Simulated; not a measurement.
Two isomers of CH5AlOSiTe: A = `C1[SiH2][O][AlH][Te]1`, B = `[TeH]C1[O][AlH][SiH2]1`.

Calculated with an electronic-structure code (gas phase, PBE0-D4/def2-TZVP geometries, no zero-point term in ΔE). CBS: MP2 limit from def2 TZ/QZ plus the TZ coupled-cluster correction, frozen cores. DFT in def2-TZVPP. B3LYP here is the variant with VWN-RPA as its local correlation; programs differ in this. Elements past krypton have def2 core potentials. For Te outer-core shells are correlated without core-valence functions, which leaves a few kJ/mol of doubt a bond.

Problem. Which is lower in electronic energy at CCSD(T)/CBS, and by how much? (An estimate is asked.)

Solution. The program gave: A, by 96.9 kcal/mol.

Problem. Give E(B) − E(A) in kcal/mol with CCSD/def2-TZVPP, HF/def2-TZVPP, ωB97M-V, B2PLYP, CCSD(T)/def2-TZVPP, B3LYP, PBE-D4. (An estimate is asked.)

Solution. Computed: CCSD/def2-TZVPP 96.9, HF/def2-TZVPP 104.1, ωB97M-V 95.5, B2PLYP 95.9, CCSD(T)/def2-TZVPP 95.4, B3LYP 93.0, PBE-D4 86.7. None reverses the order clearly.

Largest T1 diagnostic: 0.015.

In def2-TZVPP, CCSD(T) changes the Hartree–Fock value by −8.7 kcal/mol (the triples alone add −1.4 kcal/mol) and MP2 changes it by −4.2 kcal/mol. From PBE to PBE0 (25 % exact exchange), in def2-TZVPP and without D4, E(B) − E(A) moves by +5.5 kcal/mol.

Wall-clock times of runs on species here (10 atoms): PBE-D4/def2-TZVPP single point (2 runs), 3.6 to 3.9 s each; PBE0-D4/def2-TZVPP single point (2 runs), 4.9 to 5.5 s each; PBE0-D4/def2-TZVP relaxation (2 runs), 52 to 71 s each; CCSD(T)/def2-TZVPP single point (2 runs), 5 to 5.4 min each. They ran on 4 threads of Arm Neoverse V1. The hosts were shared, and the program was a development build.
